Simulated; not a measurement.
System: C$_{6}$H$_{11}$ (charge 0, doublet). It need not be the lowest isomer of its formula. 
Geometry from a B3LYP-D3(BJ)/def2-TZVP optimisation:
SMILES: [CH2]C(=C)CCC
```xyz
17

C      2.6470    -0.0155    -0.5307
C      1.1603     0.3083    -0.6342
C      0.3246    -0.3979     0.4398
C     -1.1504    -0.0742     0.3338
C     -1.6521     1.0199     1.0164
C     -1.9567    -0.8568    -0.4738
H      3.0493     0.2872     0.4392
H      3.2209     0.4982    -1.3041
H      2.8249    -1.0881    -0.6409
H      0.7837     0.0231    -1.6206
H      1.0064     1.3879    -0.5499
H      0.4698    -1.4781     0.3536
H      0.6932    -0.1092     1.4277
H     -2.6936     1.3015     0.9337
H     -1.0205     1.6240     1.6536
H     -1.5626    -1.7164    -0.9989
H     -3.0073    -0.6318    -0.6017
```
Charge 0, spin multiplicity 2.

Dipole moments at this geometry, in debye (magnitudes).

```json
[
 {"level": "PBE/def2-TZVPD", "program": "unnamed code", "dipole (D)": "?"},
 {"level": "BLYP/def2-TZVPD", "program": "unnamed code", "dipole (D)": "0.38"},
 {"level": "revPBE/def2-TZVPD", "program": "unnamed code", "dipole (D)": "0.37"},
 {"level": "r2SCAN/def2-TZVPD", "program": "unnamed code", "dipole (D)": "0.35"},
 {"level": "B97M-V/def2-TZVPD", "program": "unnamed code", "dipole (D)": "0.35"},
 {"level": "BHLYP/def2-TZVPD", "program": "unnamed code", "dipole (D)": "0.33"},
 {"level": "r2SCAN0/def2-TZVPD", "program": "unnamed code", "dipole (D)": "0.33"},
 {"level": "LC-wPBE/def2-TZVPD", "program": "unnamed code", "dipole (D)": "0.30"},
 {"level": "wB97M-V/def2-TZVPD", "program": "unnamed code", "dipole (D)": "0.33"},
 {"level": "CCSD(T)/aug-cc-pVDZ", "program": "unnamed code", "dipole (D)": "?"}
]
```

Complete the blanks.


- PBE/def2-TZVPD, dipole (D): 0.38
- CCSD(T)/aug-cc-pVDZ, dipole (D): 0.32
